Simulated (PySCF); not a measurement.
**How the method moves the HOMO and LUMO of `O=C[Si@@H]1CC(=S)O1`**

Compound: C₃H₄O₂SSi.
Geometry (PBE0-D3(BJ)/def2-SVP, Å), atoms numbered from 1 in this order:
```
atom  x, y, z in Å
O1    -2.9785   -0.7120    0.0082
C2    -2.0368   -0.4626    0.7196
Si3   -0.5699    0.5513    0.0129
C4     1.0457   -0.3690   -0.2699
C5     1.5141    0.4388    0.9393
S6     2.9305    0.4246    1.7108
O7     0.4467    1.2100    1.2602
H8    -1.9905   -0.8528    1.7730
H9    -1.0506    1.5669   -0.9554
H10    1.6125   -0.1222   -1.1799
H11    1.0949   -1.4558   -0.1137
```

Basis pcSseg-1 throughout (PySCF), one geometry. Geometry: PBE0-D3(BJ)/def2-SVP, one conformer, isolated molecule.

Q: How do the orbital energies, the gap and the dipole change with the method?

A: 
| method | kind | HOMO (eV) | LUMO (eV) | gap (eV) | μ (D) | SCF cycles |
| --- | --- | --- | --- | --- | --- | --- |
| OPBE | GGA | -5.62 | -3.39 | 2.23 | 2.09 | 18 |
| PBE | GGA | -5.63 | -3.47 | 2.16 | 1.97 | 18 |
| BP86 | GGA | -5.74 | -3.57 | 2.18 | 1.98 | 18 |
| B97-2 | global hybrid | -6.52 | -2.53 | 3.99 | 2.21 | 15 |
| PBE0 | global hybrid | -6.76 | -2.47 | 4.29 | 2.21 | 15 |
| mPW1PW91 | global hybrid | -6.79 | -2.48 | 4.31 | 2.22 | 15 |
| HF | Hartree–Fock | -9.43 | 1.42 | 10.85 | 2.56 | 13 |

The HOMO spans 3.81 eV, from OPBE down to HF, and the gap runs from 2.16 eV (PBE) to 10.85 eV (HF). Over the methods OPBE (0 %), PBE (0 %), BP86 (0 %), B97-2 (21 %), PBE0 (25 %), mPW1PW91 (25 %), HF (100 %), a straight line through the gap against the share of exact exchange rises by 0.87 eV for each 10 % (correlation coefficient 1.000). The dipole ranges from 1.97 D (PBE) to 2.56 D (HF). This basis has no diffuse functions.

Wall time of the runs with 11 atoms in the input: HF/pcSseg-1 NMR shielding, 8.8 s; B97-2/pcSseg-1 NMR shielding, 14 s; PBE0/pcSseg-1 NMR shielding, 14 s; mPW1PW91/pcSseg-1 NMR shielding, 15 s; BP86/pcSseg-1 NMR shielding, 23 s; PBE/pcSseg-1 NMR shielding, 23 s; OPBE/pcSseg-1 NMR shielding, 23 s. They ran on one thread of Arm Neoverse V1. This isn't a like-for-like benchmark. The hosts were shared with other jobs, which can slow a run.
